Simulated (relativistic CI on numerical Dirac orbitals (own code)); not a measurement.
# Line list: Electric-dipole lines, Hs I

Computed by Dirac-Coulomb-Breit CI, KLI orbitals optimised for each configuration, model QED (radiative potential, 1s self-energy scaled to tabulated hydrogen-like ionisation energies), valence Slater integrals scaled by 0.85, P86 correlation energy added to each configuration (own radial code, finite nucleus).

Configurations in the expansion (outside the closed core [Rn] 5f14): 6d6 7s2, 6d7 7s, 6d8, 6d6 7s 7p, 6d5 7s2 7p, 6d6 7s 7d, 6d7 7p, 6d5 7s2 8s, 6d5 7s2 8p, 6d5 7s2 7d, 6d5 7s2 6f. Double excitations out of closed p, d and f shells are left out; levels of such configurations are missing from the list, as are those of other unlisted configurations, and high levels can miss mixing partners.

| λ vac (Å) | Lower | Upper | A (s⁻¹) | log gf | S velocity/length |
| --- | --- | --- | --- | --- | --- |
| 2029.8 | 6d6 7s2 5D_4 [1] | 6d5 7s2 8p 7P°_4 [187] | 8.50e+07 | -0.33 | 1.14 |
| 2052.5 | 6d6 7s2 5D_4 [1] | 6d6 7s 7p 5F°_5 [175] | 5.17e+07 | -0.44 | 0.92 |
| 2053.8 | 6d6 7s2 5D_4 [1] | 6d5 7s2 8p 7P°_3 [174] | 7.70e+07 | -0.47 | 0.91 |
| 2085.9 | 6d6 7s2 3P_2 [2] | 6d5 7s2 8p 5P°_3 [193] | 4.34e+07 | -0.70 | 0.72 |
| 2090.6 | 6d6 7s2 3P_2 [2] | 6d5 7s2 8p 5P°_2 [191] | 9.51e+07 | -0.51 | 0.89 |
| 2159.4 | 6d6 7s2 5D_4 [1] | 6d6 7s 7p 5D°_4 [156] | 2.76e+07 | -0.76 | 1.08 |
| 2183.9 | 6d6 7s2 5D_4 [1] | 6d5 7s2 7p 3F°_3 [150] | 6.46e+07 | -0.49 | 0.93 |
| 2258.0 | 6d6 7s2 5D_4 [1] | 6d6 7s 7p 5F°_5 [138] | 4.77e+07 | -0.40 | 0.80 |
| 2311.0 | 6d5 7s2 7p 7P°_2 [3] | 6d5 7s2 7d 7D_3 [178] | 5.48e+07 | -0.51 | 0.80 |
| 2311.3 | 6d5 7s2 7p 7P°_2 [3] | 6d5 7s2 7d 7D_2 [177] | 1.10e+08 | -0.36 | 0.79 |
| 2311.5 | 6d5 7s2 7p 7P°_2 [3] | 6d5 7s2 7d 7D_1 [176] | 1.50e+08 | -0.44 | 0.79 |
| 2458.9 | 6d5 7s2 7p 7P°_3 [6] | 6d5 7s2 7d 7D_4 [179] | 1.20e+08 | -0.01 | 0.73 |
| 2461.1 | 6d5 7s2 7p 7P°_3 [6] | 6d5 7s2 7d 7D_3 [178] | 8.74e+07 | -0.26 | 0.74 |
| 2699.7 | 6d6 7s2 5D_4 [1] | 6d6 7s 7p 7D°_5 [86] | 1.98e+07 | -0.62 | 0.69 |
| 2840.3 | 6d5 7s2 7p 7P°_2 [3] | 6d5 7s2 8s 7S_3 [113] | 6.24e+07 | -0.28 | 0.57 |
| 3256.3 | 6d6 7s2 3H_6 [12] | 6d6 7s 7p 5H°_7 [157] | 2.31e+07 | -0.26 | 0.72 |
| 3753.2 | 6d5 7s2 7p 7P°_4 [26] | 6d5 7s2 7d 7D_5 [180] | 7.55e+07 | 0.24 | 0.66 |
| 3938.1 | 6d5 7s2 7p 7P°_4 [30] | 6d5 7s2 7d 7D_5 [180] | 5.00e+07 | 0.11 | 0.64 |
| 4201.5 | 6d5 7s2 7p 3P°_2 [37] | 6d5 7s2 7d 5D_3 [183] | 5.99e+07 | 0.05 | 0.59 |
| 4603.7 | 6d5 7s2 7p 5P°_3 [48] | 6d5 7s2 7d 5D_4 [188] | 4.02e+07 | 0.06 | 0.55 |

Terms are leading LS components. Brackets give the number of a level in order of energy, since labels repeat. The list gives strong lines, with weight on those to low levels, among the lowest 200 of 2353 levels, so that lines to higher ones, which can be the strongest, are missing, and without lines across small gaps between configurations, and without 48 lines that miss the measured interval by over 3.5 %, start from a term whose rates miss tabulated ones by over 60 %, have gauges far apart or, lacking measured levels, span too small a gap for the errors found; lines with a level outside our table were not tested and can miss by more. Levels whose partners in the same complex of configurations lie outside the list can be far off, and so can their lines. Rates are taken at the computed energies, electric ones in the length gauge. A velocity-to-length ratio far from 1 marks an uncertain rate.

For a near-neutral ion this model can misplace configurations by up to about 10,000 cm⁻¹ (more where the count of f electrons changes) and terms by 10 to 25 % of their spread. Rates follow the energies as ν³ (E1, M1) or ν⁵ (E2), so they and the lifetimes can be off by large factors. The fine structure of a lone outer electron comes out too small, for d and f at times inverted, and misplaced configurations move strength between like terms.

LS names give the leading component of a level, which can be under half, so a name can repeat, a term be missing and a line seem to break the LS rules.

The run behind this took 4.4 s of wall time on one thread of Arm Neoverse N1. The host was shared with other jobs, which can slow a run.
